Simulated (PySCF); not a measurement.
Ranking problems on computed properties.

All species are isolated and taken at one optimised geometry, non-relativistic unless stated. Electronic properties by PySCF.

Dipoles, sizes and rotational constants follow the conformer. The torsions of the flexible species, by atom-mapped SMILES:
- `[CH2:1]=[CH:2][P@@:3](=[O:4])([OH:5])[CH:6]1[CH2:7][CH2:8]1`: C1–C2–P3–O4 -130°, C2–P3–C6–C7 83°, H–O5–P3–C2 -125°
- `[CH3:1][C:2]([OH:3])=[S:4]`: H–O3–C2–C1 180°
- `[CH3:1][O:2][c:3]1[n:4][n:5][c:6]([Cl:7])[o:8]1`: C1–O2–C3–N4 0°
- `[CH:1]#[C:2][P@:3](=[O:4])([OH:5])[CH2:6][CH2:7][CH3:8]`: C2–P3–C6–C7 56°, P3–C6–C7–C8 179°, H–O5–P3–C2 111°
- `[OH:1][SiH2:2][OH:3]`: H–O1–Si2–O3 179°, H–O3–Si2–O1 17°
- `[CH3:1][Si:2]([Cl:3])([Cl:4])[Si:5]([Cl:6])([Cl:7])[Cl:8]`: C1–Si2–Si5–Cl6 -59°
- `[CH2:1]=[C:2]([CH3:3])/[P:4]=[P:5]\[CH:6]=[CH:7]\[CH3:8]`: C1–C2–P4–P5 -77°, P4–P5–C6–C7 -82°
- `[CH2:1]=[CH:2][CH2:3][P@@H:4](=[O:5])[C:6]([CH3:7])=[O:8]`: C1–C2–C3–P4 -107°, C2–C3–P4–O5 -55°, C3–P4–C6–C7 -116°
- `[CH:1]#[C:2][SiH2:3][CH2:4][C:5]#[N:6]`: C2–Si3–C4–C5 180°

The conformers of `CCCNCCN` aren't listed.

Task: Rank by smallest rotational constant, lowest first (GFN2-xTB).
A. `O[SiH2]O`
B. `C#C[P@](=O)(O)CCC`
C. `CC(O)=S`
D. `COc1nnc(Cl)o1`
E. `[Si](Cl)(Cl)([Si](C)(Cl)Cl)Cl`
F. `C=C[P@@](=O)(O)C1CC1`

Result: E (0.443 GHz), D (0.837 GHz), B (0.969 GHz), F (1.184 GHz), C (3.477 GHz), A (6.349 GHz).

Task: Rank by lowest singlet excitation, highest first (TDDFT PBE0/def2-SVPD at GFN2-xTB geometries).
A. `C=C[P@@](=O)(O)C1CC1`
B. `C[Si](Cl)(Cl)[Si](Cl)(Cl)Cl`
C. `CCCNCCN`
D. `C=C(C)/P=P\C=C\C`
E. `C#C[P@](=O)(O)CCC`
F. `O[SiH2]O`

Result: F (7.23 eV), B (6.32 eV), E (6.12 eV), A (5.83 eV), C (5.69 eV), D (3.02 eV).

Task: By how much do the two ends of that ranking differ?

Result: By 4.21 eV, between `O[SiH2]O` and `C=C(C)/P=P\C=C\C`.

Task: Rank by HOMO–LUMO gap, highest first (PBE0/def2-SVPD at GFN2-xTB geometries).
A. `O[SiH2]O`
B. `Cl[Si](Cl)(Cl)[Si](C)(Cl)Cl`
C. `C=CC[P@@H](=O)C(C)=O`
D. `C(C)(/P=P\C=C\C)=C`
E. `C=C[P@@](=O)(O)C1CC1`
F. `S=C(O)C`
G. `C#C[SiH2]CC#N`

Result: A (8.65 eV), G (7.95 eV), B (7.49 eV), E (7.17 eV), C (5.54 eV), F (5.19 eV), D (4.35 eV).

Task: Rank by lowest triplet excitation (Tamm–Dancoff), highest first (TDA PBE0/def2-SVPD at GFN2-xTB geometries).
A. `C=C(C)/P=P\C=C\C`
B. `CC(O)=S`
C. `CCCNCCN`
D. `C#C[P@](=O)(O)CCC`
E. `COc1nnc(Cl)o1`
F. `O[SiH2]O`

Result: F (6.87 eV), C (5.58 eV), D (4.99 eV), E (4.34 eV), B (3.02 eV), A (2.10 eV).

Task: Rank by HOMO energy, highest first (PBE0/def2-SVPD at GFN2-xTB geometries).
A. `C=CC[P@@H](=O)C(C)=O`
B. `S=C(O)C`
C. `C#C[SiH2]CC#N`
D. `O[SiH2]O`
E. `CCCNCCN`
F. `O[P@](C=C)(C1CC1)=O`
G. `COc1nnc(Cl)o1`

Result: E (-6.05 eV), B (-6.76 eV), A (-7.26 eV), G (-7.47 eV), F (-7.94 eV), D (-8.46 eV), C (-8.60 eV).

Task: By how much do the two ends of that ranking differ?

Result: By 2.55 eV, between `CCCNCCN` and `C#C[SiH2]CC#N`.

Task: Rank by dipole moment, lowest first (PBE0/def2-SVPD at GFN2-xTB geometries).
A. `CC(O)=S`
B. `C=C[P@@](=O)(O)C1CC1`
C. `C=CC[P@@H](=O)C(C)=O`
D. `C#C[SiH2]CC#N`
E. `COc1nnc(Cl)o1`

Result: C (1.66 D), A (2.04 D), E (2.64 D), B (2.89 D), D (4.43 D).

Task: Give the two extremes of that set in atomic units.

Result: `C=CC[P@@H](=O)C(C)=O`: 0.65 au; `C#C[SiH2]CC#N`: 1.74 au.

Time and hardware: 10 timed runs behind this (TDDFT PBE0/def2-SVPD; inputs of 7 to 21 atoms) took 7.2 s to 2 min of wall time each (median 45 s), on one thread of various AMD EPYC, Arm Neoverse and Intel Xeon processors (where recorded). Some hosts were shared, so the times are rough.
